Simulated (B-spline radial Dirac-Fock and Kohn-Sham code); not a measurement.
How the binding energies of Ac³⁺ add up

System: actinium as Ac³⁺, [Xe] 4f14 5d10 6s2 6p6; nuclear rms radius 5.6697 fm (A = 227).

The computed values come from a radial B-spline solver: relaxed Dirac-Fock hole states (ΔSCF) with Breit and QED corrections and a finite nucleus. The model has no electron correlation. Energies are counted from the vacuum level.

All terms are in eV, carry their sign (relaxation lowers the binding energy) and add up to the binding energy; ⟨r⟩ is the mean radius of the orbital in the initial state.

```tsv
subshell	−ε (Koopmans)	relaxation	Breit	self-energy	vacuum polarisation	binding energy	⟨r⟩ (bohr)
1s	107538.0	-100.33	-427.59	-298.74	71.17	?	0.014
2s	20031.4	-59.47	-52.02	-47.71	10.89	19883.1	0.059
2p1/2	19266.3	-65.08	-86.09	-3.39	1.11	19112.9	0.048
2p3/2	16012.4	-59.60	-47.14	-4.26	-0.34	15901.1	0.058
3s	5091.6	-32.81	-10.03	-11.18	2.53	5040.1	0.154
3p1/2	4745.7	-34.32	-17.08	-1.05	0.28	4693.5	0.146
3p3/2	3994.5	-31.31	-8.64	-1.10	-0.10	3953.3	0.163
3d3/2	3444.1	-34.90	-7.43	0.76	-0.12	3402.4	0.141
3d5/2	3290.4	-33.89	-4.83	0.36	-0.11	3251.9	0.146
4s	1325.3	-14.10	-2.16	-2.91	0.66	1306.8	0.337
4p1/2	1170.1	-14.21	-3.83	-0.20	0.07	1151.9	0.337
4p3/2	975.2	-12.63	-1.62	-0.22	-0.04	960.7	0.371
4d3/2	725.2	-12.82	-1.10	0.24	-0.04	711.5	0.370
4d5/2	688.8	-12.34	-0.49	0.14	-0.04	676.1	0.381
4f5/2	360.0	-12.95	0.14	0.20	-0.03	347.3	0.375
4f7/2	350.9	-12.70	0.41	0.17	-0.03	338.7	0.381
5s	314.8	-4.68	-0.39	-0.66	0.15	309.2	0.719
5p1/2	253.9	-4.44	-0.71	-0.01	0.01	248.8	0.753
5p3/2	210.3	-3.80	-0.21	-0.01	-0.01	206.3	0.828
5d3/2	118.0	-3.22	-0.06	0.07	-0.01	114.8	0.944
5d5/2	111.5	-3.04	0.05	0.05	-0.01	108.5	0.973
6s	71.35	-0.73	-0.06	-0.13	0.03	70.47	1.619
6p1/2	52.07	-0.67	-0.10	0.00	0.00	51.31	1.788
6p3/2	44.37	-0.49	-0.02	0.00	0.00	43.86	1.987
```

Q: Which binding energy belongs in the row of 1s?

A: 106782.5 eV, the sum of the terms in that row (to rounding).

For the deepest level, K (1s), the Breit terms make up -0.400 % of the binding energy, QED -0.213 % and orbital relaxation -0.094 %.

Spin-orbit splittings: 2p 3211.8 eV, 3p 740.2 eV, 3d 150.5 eV, 4p 191.2 eV, 4d 35.43 eV, 4f 8.58 eV, 5p 42.51 eV, 5d 6.22 eV.

Going to the tabulated ground configuration of the next ion removes an electron from P3 (6p3/2), computed at 43.86 eV. NIST lists 44.8 ± 1.4 eV as the ionisation energy of this species (semi-empirical), +0.94 eV from the computed value, within the stated uncertainty.
